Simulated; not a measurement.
Reactions of `C=C[SiH](F)F`.

Calculated with an electronic-structure code (gas phase, PBE0-D4/def2-TZVP geometries, no zero-point term in ΔE). CCSD(T)/CBS is the MP2 limit (def2-TZVPP, def2-QZVPP) plus CCSD(T) − MP2 in def2-TZVPP, frozen cores. This one scheme is used for every species. Functionals use def2-TZVPP. One conformer a species, not always the lowest.

```
                                                            reaction  PBE0-D4 (kJ/mol)
            `C=C[SiH](F)F` + `O[SiH2]F` → `C=CO[SiH2]F` + `F[SiH2]F`                74
    `C=C[SiH](F)F` + `CN[SiH2]O` → `CN([SiH2]O)[SiH](F)F` + ethylene               -70
                      `C=C[SiH](F)F` + H₂S → `F[SiH](F)S` + ethylene               -53
                    `C=C[SiH](F)F` + `COCO` → `C=COCOC` + `F[SiH2]F`                61
                      `C=C[SiH](F)F` + CH₃OH → `C=C[SiH](F)OC` + H–F                39
            `C=C[SiH](F)F` + silanol → `F[SiH](F)O[SiH3]` + ethylene              -123
    `C=C[SiH](F)F` + `O[SiH](O)O` → `O[SiH](O)O[SiH](F)F` + ethylene              -123
`C=C[SiH](F)F` + `N[SiH](Cl)Cl` → `F[SiH](F)N[SiH](Cl)Cl` + ethylene               -65
```

Problem. Give the CCSD(T)/CBS values in the same order. (An estimate is asked.)

Solution. The program gave: 81, -77, -51, 66, 38, -133, -132, -71 kJ/mol.

Largest T1 diagnostic: 0.012, for `C=CO[SiH2]F`.

Wall times of runs on species here: PBE0-D4/def2-TZVP vibrational analysis (14 runs), 1.2 s to 3.5 min each. They ran on 2 to 4 threads of various AMD EPYC, Arm Neoverse and Intel Xeon processors (where recorded), plus one NVIDIA H100 GPU for one of the runs. Some shared hosts and GPUs; development build.
